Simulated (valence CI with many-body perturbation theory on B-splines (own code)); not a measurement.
**A CI+MBPT run for Fl49+**

Calculated by valence CI with perturbative core correlation (CI+MBPT): five valence electrons over a frozen Dirac-Fock core [Kr] 4d10 4f14, a basis of 6 s, 6 p, 5 d, 3 f, 1 g functions for each j, with the one-electron correlation potential Σ1 (screened to all orders), the two-electron term Σ2, the three-electron term Σ3, Breit, model QED; selected single and double excitations, second order for the rest, scaled by the run's own slope (own B-spline code, finite nucleus).

Command, and the settings that its task file holds:

```sh
python run_cv.py task.json out
```

```
atom Fl  Z=114  mass_number=290  rms_radius_fm=6.1036
core [Kr] 4d10 4f14
valence 5s2 5p3
avg = 1
basis = S
breit = 1
cap = 10000
capref = 1200
cscale = 1
de = 0.0
dress = 0
eps = 2e-08
extrap = 1
h = 0.27
hh = 1
l2 = 3
lcore = 6
maxit = 3
n2 = 5
natural = 1
nlev = 20
nno = [3, 3, 3, 2, 1]
nroot = 26
nsp = [3, 3, 2, 1, 0]
pt2 = 1
qed = 1
rpa = 1
s1 = 1
s2 = 1
s3 = 1
screen = 1
tol = 2e-05
whole = 1
```

It took 85 s on 1 thread of Intel(R) Xeon(R) Platinum 8175M CPU @ 2.50GHz (Skylake/Cascade Lake), on a shared host.

Log. The first blocks belong to the next ion, which gives the ionisation energy. Fields: 2J, parity (1 odd), roots, reference size, generating configurations, candidates as configurations/state functions, variational space P, stored matrix elements, Davidson steps; e2 is the range of second-order energies in hartree. The first line gives the box (bohr), its intervals, the orbitals and the steps of their self-consistent field. Window is the range of levels sought, series limit the energy at which the first omitted orbital would enter, core excitation an estimate of the first excitation out of the core, left out the lowest levels not solved, and shifts from estimates the range by which levels moved from their first estimate, all in cm⁻¹.

```
rmax 3.0 intervals 56 orbitals 36 references ['5s2 5p3', '5s2 5p2 5d', '5s 5p4', '5s2 5p2 5f', '5s2 5p 5d2'] scf 4 t 1.9
2J=0 par=0 roots 2 ref 16 generators 5 cand 2468/3820 P 720/999 nnz 0 it 0
2J=0 par=0 roots 2 ref 16 generators 8 cand 2460/4107 P 1041/1510 nnz 0 it 3
   second order: generators 12 cand 4160/7623 e2 -0.00002 -0.00001
reference levels 428, estimated 26, window 3163278 1/cm; series limit 5447426, core excitation 3954098
2J=3 par=1 roots 2 ref 46 generators 2 cand 1306/5771 P 917/3562 nnz 2.1e+06 it 3
2J=3 par=1 roots 2 ref 46 generators 9 cand 5732/56505 P 1556/6944 nnz 6e+06 it 3
   second order: generators 17 cand 9517/112936 e2 -0.00006 -0.00004
2J=3 par=0 roots 2 ref 61 generators 5 cand 4086/29644 P 887/3580 nnz 1.4e+06 it 3
2J=3 par=0 roots 2 ref 61 generators 12 cand 8518/82049 P 2014/9991 nnz 9.6e+06 it 3
   second order: generators 20 cand 9325/101792 e2 -0.00015 -0.00004
2J=5 par=0 roots 2 ref 63 generators 4 cand 3901/34200 P 810/3545 nnz 1.5e+06 it 3
2J=5 par=0 roots 2 ref 63 generators 10 cand 7362/88275 P 1872/9991 nnz 1.1e+07 it 3
   second order: generators 20 cand 10690/149489 e2 -0.00013 -0.00007
2J=5 par=1 roots 2 ref 44 generators 3 cand 3326/23662 P 818/3551 nnz 1.6e+06 it 3
2J=5 par=1 roots 2 ref 44 generators 13 cand 10028/124412 P 1835/10000 nnz 1e+07 it 3
   second order: generators 22 cand 12359/185958 e2 -0.00008 -0.00007
2J=1 par=1 roots 1 ref 29 generators 2 cand 1814/7128 P 867/2982 nnz 1.6e+06 it 3
2J=1 par=1 roots 1 ref 29 generators 8 cand 5652/29579 P 1251/4350 nnz 2.3e+06 it 3
   second order: generators 14 cand 9380/62671 e2 -0.00006 -0.00006
2J=1 par=0 roots 1 ref 40 generators 4 cand 3908/18862 P 1098/3550 nnz 1.4e+06 it 3
2J=1 par=0 roots 1 ref 40 generators 8 cand 5955/30957 P 1989/7127 nnz 4.4e+06 it 3
   second order: generators 14 cand 7328/44630 e2 -0.00007 -0.00007
left out: unestimated 4650741, estimated 3745650, shifts from estimates -93 to 54
operators 8.2
```

The Davidson iterations stopped at their limit. The settings are bad on purpose, so the numbers may not be properties of the ion.

No measured spectrum was set against this ion. As an estimate, large intervals hold to a few tenths of a per cent, small ones and those within an open d or f shell to about a per cent. The list stops below the first excitations out of the core. The start configuration was taken from a lighter ion of the sequence.

- Valence energy: -463.487 hartree
- Ionisation energy: 2125.2 eV
- Reference configurations for the orbitals: 5s2 5p3, 5s2 5p2 5d, 5s 5p4, 5s2 5p2 5f, 5s2 5p 5d2
- Radial orbitals: 36
- Box radius: 2.987 bohr
- Largest variational space: 10000
- Lowest levels: (5s^2 5p1/2^2 5p3/2) J=3/2 0, (5s^2 5p1/2^2 5d3/2) J=3/2 1424700, (5s^2 5p1/2^2 5d5/2) J=5/2 1878900, (5s^2 5p1/2 5p3/2^2) J=3/2 2405100, (5s^2 5p1/2 5p3/2^2) J=5/2 2440500, (5s^2 5p1/2 5p3/2^2) J=1/2 2492100 cm⁻¹

Levels are named by their leading jj configuration (3d3/2^4 stands for four electrons in 3d with j = 3/2), which in mixed levels can hold well under half, so a name can repeat and another be missing.
